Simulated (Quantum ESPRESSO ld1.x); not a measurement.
Values are calculated unless marked as measured or tabulated.
Problem. The aim is neutral nobelium in [Rn] 5f14 7s2. What will ld1.x (Quantum ESPRESSO 7.5) do with this input?

```
 &input
    zed=104.0,
    iswitch=1,
    rel=1,
    lsd=1,
    dft='PW',
    config='[Rn] 5f14 7s2',
    verbosity='high',
    prefix='ld1',
    max_out_wfc=37,
    file_charge='ld1.rho',
 /
```

Solution. Refused. The program stops in ld1_readin with "wrong nuclear charge zed: 104.00": zed must lie above 0 and at most 103.

Output (excerpt):

```
     Program LD1 v.7.5 starts

 %%%%%%%%%%%%%%%%%%%%%%%%%%%%%%%%%%%%%%%%%%%%%%%%%%%%%%%%%%%%%%%%%%%%%%%%%%%%%%
     Error in routine ld1_readin (1):
     wrong nuclear charge zed: 104.00
 %%%%%%%%%%%%%%%%%%%%%%%%%%%%%%%%%%%%%%%%%%%%%%%%%%%%%%%%%%%%%%%%%%%%%%%%%%%%%%

     stopping ...
```

Run on one thread of a shared host, so times are rough (Intel(R) Xeon(R) Processor @ 2.60GHz): 0.48 s of CPU time, 0.51 s wall.
